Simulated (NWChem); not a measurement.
System: BNH5F; SMILES of its parts BF.N

NWChem input:

```
start job
memory heap 200 mb stack 900 mb global 1100 mb
geometry units angstroms noautoz
  B     -0.661513     0.290233     0.000026
  H     -1.303238     0.208950     1.028442
  H     -1.302441     0.208593    -1.028855
  F      0.333415     1.266501     0.000239
  N      0.234939    -1.151819     0.000668
  H      0.835722    -1.194527    -0.824179
  H     -0.370485    -1.973372     0.002656
  H      0.837775    -1.192082     0.824152
end
basis spherical
  * library 6-31g*
end
dft
  xc xwpbe 1.00 cpbe96 1.0 hfexch 1.00
  cam 0.3 cam_alpha 0.0 cam_beta 1.0
  iterations 150
  vectors input atomic output neutral.movecs
end
task dft energy
charge 1
dft
  odft
  mult 2
  vectors input atomic output cation.movecs
end
task dft energy
```

Excerpt of the output:

```
             Northwest Computational Chemistry Package (NWChem) 7.3.0
             --------------------------------------------------------

 CS  symmetry detected

                             Geometry "geometry" -> ""
                             -------------------------

 Output coordinates in angstroms (scale by  1.889725989 to convert to a.u.)

  No.       Tag          Charge          X              Y              Z
 ---- ---------------- ---------- -------------- -------------- --------------
    1 B                    5.0000    -0.66372631     0.25551866     0.00000000
    2 H                    1.0000    -1.30477491     0.17189812     1.02864859
    3 H                    1.0000    -1.30477491     0.17189812    -1.02864859
    4 F                    9.0000     0.32790875     1.23513128     0.00000000
    5 N                    7.0000     0.23757651    -1.18350664     0.00000000
    6 H                    1.0000     0.83952197    -1.22296530    -0.82416526
    7 H                    1.0000    -0.36507687    -2.00709400     0.00000000
    8 H                    1.0000     0.83952197    -1.22296530     0.82416526

 Effective nuclear repulsion energy (a.u.)      75.4654286100

      Symmetry information
      --------------------

 Group name             Cs
 Group number              2
 Group order               2
 No. of unique centers     6

  pbe96 is a nonlocal functional; adding pw91lda local functional.

                                 NWChem DFT Module
                                 -----------------

 Summary of "ao basis" -> "ao basis" (spherical)
 ------------------------------------------------------------------------------
       Tag                 Description            Shells   Functions and Types
 ---------------- ------------------------------  ------  ---------------------
 B                           6-31g*                  6       14   3s2p1d
 H                           6-31g*                  2        2   2s
 F                           6-31g*                  6       14   3s2p1d
 N                           6-31g*                  6       14   3s2p1d

      Symmetry analysis of basis
      --------------------------

        a'         36
        a"         16

            General Information
            -------------------
          SCF calculation type: DFT
          Wavefunction type:  closed shell.
          No. of atoms     :     8
          No. of electrons :    26
           Alpha electrons :    13
            Beta electrons :    13
          Charge           :     0
          Spin multiplicity:     1
          Use of symmetry is: on ; symmetry adaption is: on
          Maximum number of iterations: 150
          AO basis - number of functions:    52
                     number of shells:    28
          Convergence on energy requested:  1.00D-06
          Convergence on density requested:  1.00D-05
          Convergence on gradient requested:  5.00D-04

              XC Information
              --------------
                     Hartree-Fock (Exact) Exchange  1.000
                     LC-wPBE(h)Exchange Functional  1.000
            Perdew 1991 LDA Correlation Functional  1.000 local
           PerdewBurkeErnz. Correlation Functional  1.000 non-local

           Range-Separation Parameters
           ---------------------------
           Alpha           :  0.00
           Beta            :  1.00
           Gamma           :  0.30
           Short-Range HF  :     F

             Grid Information
             ----------------
          Grid used for XC integration:  medium
          Radial quadrature: Mura-Knowles
          Angular quadrature: Lebedev.
          Tag              B.-S. Rad. Rad. Pts. Rad. Cut. Ang. Pts.
          ---              ---------- --------- --------- ---------
          B                   0.85       49           7.0       434
          H                   0.35       45           8.0       434
          F                   0.50       49           9.0       434
          N                   0.65       49           7.0       434
          Grid pruning is: on
          Number of quadrature shells:   282
          Spatial weights used:  Erf1

      Superposition of Atomic Density Guess
      -------------------------------------

 Sum of atomic energies:        -180.68332146

      Non-variational initial energy
      ------------------------------

 Total energy =    -181.860300
 1-e energy   =    -397.168905
 2-e energy   =     139.843177
 HOMO         =      -0.348914
 LUMO         =       0.109811

      Symmetry analysis of molecular orbitals - initial
      -------------------------------------------------

  Numbering of irreducible representations:

     1 a'          2 a"

  Orbital symmetries:

     1 a'          2 a'          3 a'          4 a'          5 a'
     6 a'          7 a'          8 a"          9 a'         10 a"
    11 a'         12 a'         13 a"         14 a'         15 a'
    16 a'         17 a"         18 a'         19 a'         20 a"
    21 a'         22 a"         23 a'

   convergence    iter        energy       DeltaE   RMS-Dens  Diis-err
 ---------------- ----- ----------------- --------- --------- ---------
 d= 0,ls=0.0,diis     1   -182.2876434853 -2.58D+02  1.62D-02  5.44D-01
 d= 0,ls=0.0,diis     2   -182.3183524833 -3.07D-02  6.30D-03  4.22D-01
 d= 0,ls=0.0,diis     3   -182.3486056273 -3.03D-02  1.38D-03  1.38D-02
 d= 0,ls=0.0,diis     4   -182.3498860496 -1.28D-03  2.45D-04  1.16D-04
 d= 0,ls=0.0,diis     5   -182.3499077473 -2.17D-05  7.25D-05  2.59D-05
  Resetting Diis
 d= 0,ls=0.0,diis     6   -182.3499107277 -2.98D-06  2.97D-05  3.44D-06
 d= 0,ls=0.0,diis     7   -182.3499111877 -4.60D-07  5.88D-06  2.12D-08

         Total DFT energy =     -182.349911187721
      One electron energy =     -400.044032029531
           Coulomb energy =      165.437921745395
    Exchange-Corr. energy =      -23.209229513583
 Nuclear repulsion energy =       75.465428609998

 Numeric. integr. density =       26.000000051068

                  Occupations of the irreducible representations
                  ----------------------------------------------

                     irrep           alpha         beta
                     --------     --------     --------
                     a'               10.0         10.0
                     a"                3.0          3.0

                       DFT Final Molecular Orbital Analysis
                       ------------------------------------

 Vector   11  Occ=2.000000D+00  E=-4.615307D-01  Symmetry=a'
              MO Center= -3.5D-01,  7.4D-01, -2.6D-12, r^2= 1.8D+00
   Bfn.  Coefficient  Atom+Function         Bfn.  Coefficient  Atom+Function
  ----- ------------  ---------------      ----- ------------  ---------------
    22      0.477751  4 F  py                26      0.317920  4 F  py
     3     -0.272230  1 B  px                15      0.129423  2 H  s
    17      0.129423  3 H  s                 16      0.125921  2 H  s
    18      0.125921  3 H  s                  6      0.118558  1 B  s
    35      0.096125  5 N  px                 7     -0.076137  1 B  px

 Vector   12  Occ=2.000000D+00  E=-3.880173D-01  Symmetry=a'
              MO Center= -1.9D-01,  4.2D-01,  2.1D-14, r^2= 2.2D+00
   Bfn.  Coefficient  Atom+Function         Bfn.  Coefficient  Atom+Function
  ----- ------------  ---------------      ----- ------------  ---------------
    21      0.373757  4 F  px                22     -0.297020  4 F  py
    25      0.266068  4 F  px                38     -0.260092  5 N  s
    36     -0.246458  5 N  py                26     -0.221179  4 F  py
    40     -0.184380  5 N  py                 3     -0.167293  1 B  px
    16      0.158802  2 H  s                 18      0.158802  3 H  s

 Vector   13  Occ=2.000000D+00  E=-3.375161D-01  Symmetry=a"
              MO Center= -6.9D-01,  4.8D-01,  8.4D-17, r^2= 2.1D+00
   Bfn.  Coefficient  Atom+Function         Bfn.  Coefficient  Atom+Function
  ----- ------------  ---------------      ----- ------------  ---------------
    23      0.391596  4 F  pz                16     -0.351755  2 H  s
    18      0.351755  3 H  s                  5     -0.313660  1 B  pz
    27      0.289107  4 F  pz                15     -0.212633  2 H  s
    17      0.212633  3 H  s                 48     -0.060160  6 H  s
    52      0.060160  8 H  s                 37      0.050039  5 N  pz

 Vector   14  Occ=0.000000D+00  E= 1.239566D-01  Symmetry=a'
              MO Center=  4.3D-01, -1.5D+00,  2.1D-13, r^2= 3.2D+00
   Bfn.  Coefficient  Atom+Function         Bfn.  Coefficient  Atom+Function
  ----- ------------  ---------------      ----- ------------  ---------------
    38      1.669117  5 N  s                 50     -0.869624  7 H  s
    48     -0.845484  6 H  s                 52     -0.845484  8 H  s
    40     -0.284578  5 N  py                39      0.208657  5 N  px
    34      0.200900  5 N  s                  6      0.154791  1 B  s
    36     -0.153297  5 N  py                 7     -0.144901  1 B  px

 Vector   15  Occ=0.000000D+00  E= 1.942264D-01  Symmetry=a'
              MO Center= -2.5D-02, -1.8D+00,  2.3D-15, r^2= 2.7D+00
   Bfn.  Coefficient  Atom+Function         Bfn.  Coefficient  Atom+Function
  ----- ------------  ---------------      ----- ------------  ---------------
    50      1.598966  7 H  s                 39      0.834976  5 N  px
    48     -0.770849  6 H  s                 52     -0.770849  8 H  s
    40      0.598074  5 N  py                35      0.334967  5 N  px
    36      0.236203  5 N  py                 7     -0.166910  1 B  px
    49      0.148432  7 H  s                 47     -0.072091  6 H  s

[...]
```

Level: LC-wPBE (HJS exchange hole, range parameter 0.3 per bohr)/6-31G* (spherical d), vertical spin-unrestricted ions. Structure relaxed at the B3LYP/6-31G* (spherical d) level.
